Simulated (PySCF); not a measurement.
Isomers of [C7H6F3]+ (charge +1), one GFN2-xTB conformer each. Single-point energies are computed at PBE0/pcSseg-1 (PySCF, gas phase, no added dispersion term), electronic only.

| SMILES | GFN2-xTB relative energy (kcal/mol) |
| --- | --- |
| FC(F)(F)[C@H]1C=CC=C[CH+]1 | 0.0 |
| C#C[C@@H](F)[C+](CF)C(=C)F | 68.5 |
| FC(F)=C(F)[C@@H]1[CH+]C=CC1 | 21.3 |

Conformers: `[CH:1]#[C:2][C@@H:3]([F:4])[C+:5]([CH2:6][F:7])[C:8](=[CH2:9])[F:10]` (charge +1) with C2–C3–C5–C6 -99°, C3–C5–C6–F7 168°, C3–C5–C8–C9 179°; `[F:1][C:2]([F:3])=[C:4]([F:5])[C@@H:6]1[CH+:7][CH:8]=[CH:9][CH2:10]1` (charge +1) with C2–C4–C6–C7 -115°.

Problem. What does PBE0/pcSseg-1 give for the same structures?

Solution. 
```tsv
SMILES	PBE0/pcSseg-1 E (Eh)	PBE0/pcSseg-1 (kcal/mol)	GFN2-xTB (kcal/mol)	point group
FC(F)(F)[C@H]1C=CC=C[CH+]1	-568.91753	0.0	0.0	Cs
FC(F)=C(F)[C@@H]1[CH+]C=CC1	-568.85997	36.1	21.3	C1
C#C[C@@H](F)[C+](CF)C(=C)F	-568.77186	91.4	68.5	C1
```

Both levels put the same isomer lowest; measured from each level's own lowest isomer, the values differ by up to 22.9 kcal/mol (C#C[C@@H](F)[C+](CF)C(=C)F: 68.5 against 91.4). As drawn, the lowest has two fluorines on one carbon, which the highest lacks.

Problem. Which frontier levels and rotational constants go with these structures?

Solution. 
```tsv
SMILES	HOMO (eV, PBE0/pcSseg-1)	LUMO (eV)	A, B, C (MHz)
FC(F)(F)[C@H]1C=CC=C[CH+]1	-13.69	-9.12	2668, 1026, 877.9
FC(F)=C(F)[C@@H]1[CH+]C=CC1	-11.60	-9.05	2996, 783.5, 729.5
C#C[C@@H](F)[C+](CF)C(=C)F	-13.26	-9.31	1507, 1176, 876.8
```

Run times: 3 timed runs behind this (PBE0/pcSseg-1 NMR shielding; inputs of 16 atoms) took 26 to 55 s of wall time each, on one thread of Arm Neoverse V1 (where recorded). Some hosts were shared, so the times are rough.
